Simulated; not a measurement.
Bonds to the group Y in adamantane-like cage (HSn)3(YSn)O6. Gas-phase values, no solvent. Each species was relaxed from one start; no search for lower structures was made at this level. In the def2 sets, heavy atoms carry core potentials. Strings in code marks are SMILES.

The HOMO–LUMO gap from two functionals at the same geometries (B3LYP-D3(BJ)/def2-SVP), both: PBE-D3(BJ)/def2-SVP and CAM-B3LYP-D3(BJ)/def2-SVP.

```tsv
species	PBE-D3(BJ)/def2-SVP (eV)
Y = isopropyl (adamantane-like cage (HSn)3(isopropylSn)O6)	3.73
Y = tert-butyl (adamantane-like cage (HSn)3(tert-butylSn)O6)	3.71
Y = vinyl	3.75
Y = allyl	3.58
Y = benzyl	3.35
Y = phenyl	3.74
Y = trifluoromethyl	3.66
Y = 2,2,2-trifluoroethyl (adamantane-like cage (HSn)3(2,2,2-trifluoroethylSn)O6)	3.74
Y = cyclopentyl (adamantane-like cage (HSn)3(cyclopentylSn)O6)	3.74
Y = but-3-enyl	3.73
```

### Question
What does CAM-B3LYP-D3(BJ)/def2-SVP give for each?

### Answer

- Y = isopropyl (adamantane-like cage (HSn)3(isopropylSn)O6): 8.42
- Y = tert-butyl (adamantane-like cage (HSn)3(tert-butylSn)O6): 8.22
- Y = vinyl: 8.73
- Y = allyl: 7.77
- Y = benzyl: 7.28
- Y = phenyl: 8.16
- Y = trifluoromethyl: 8.61
- Y = 2,2,2-trifluoroethyl (adamantane-like cage (HSn)3(2,2,2-trifluoroethylSn)O6): 8.71
- Y = cyclopentyl (adamantane-like cage (HSn)3(cyclopentylSn)O6): 8.52
- Y = but-3-enyl: 8.17
Over these rows, drawn at random from the members with no instability flagged (it was tested for open shells, ions and some series alone), PBE minus CAM-B3LYP-D3(BJ): mean -4.59 eV, from -4.98 eV to -3.93 eV.
